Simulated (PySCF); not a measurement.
A species of formula C7H11OP has this rotational fingerprint, computed with PBE0/pcSseg-1 in PySCF (dipole) on a GFN2-xTB geometry, gas phase:

```
Rotational constants : A = 1744, B = 968.7, C = 739.5 MHz
Dipole components    : |μa| = 0.81 D, |μb| = 3.90 D, |μc| = 1.61 D
Inertial defect      : -128.13 u·Å²
κ                    : -0.54
```

Question: Which candidate fits, each taken in the one conformer that was computed?
A. `[CH2:1]=[CH:2][C:3]1=[C:4]([CH:5]([CH3:6])[CH3:7])[P@@H:8]1=[O:9]` with C1–C2–C3–C4 177°, C3–C4–C5–C6 123°
B. `[CH3:1][c:2]1[p:3][cH:4][o:5][c:6]1[CH:7]([CH3:8])[CH3:9]` with O5–C6–C7–C8 61°
C. `[CH3:1][CH2:2][P:3]1(=[O:4])[CH:5]=[CH:6][CH2:7][CH:8]=[CH:9]1` with C1–C2–P3–O4 178°, C2–P3–C5–C6 -97°, C5–C6–C7–C8 -22°, C6–C7–C8–C9 22°, C2–P3–C9–C8 97°

Answer: A. It is C=CC1=C(C(C)C)[P@@H]1=O, an asymmetric top, point group C1. The candidates at the same level (rigid rotor, commonest isotopes):

```csv
SMILES,A (MHz),B (MHz),C (MHz),μa (D),μb (D),μc (D),Δ (u·Å²),point group,rotor
Cc1pcoc1C(C)C,2289,1044,851.1,1.78,0.62,0.00,-111.20,Cs,asymmetric top
CCP1(=O)C=CCC=C1,1845,1305,1140,3.76,3.64,0.09,-217.73,–,asymmetric top
C=CC1=C(C(C)C)[P@@H]1=O,1744,968.7,739.5,0.81,3.90,1.61,-128.13,C1,asymmetric top
```

`CCP1(=O)C=CCC=C1` has C 54 % too high; `Cc1pcoc1C(C)C` has A 31 % too high. No structure here is proved a minimum.

Timing: 3 timed runs behind this (PBE0/pcSseg-1 NMR shielding; inputs of 20 atoms) took 34 s to 2.5 min of wall time each, on one thread of Arm Neoverse V2 or Intel Xeon 6975P-C (where recorded). Some hosts were shared with other jobs.
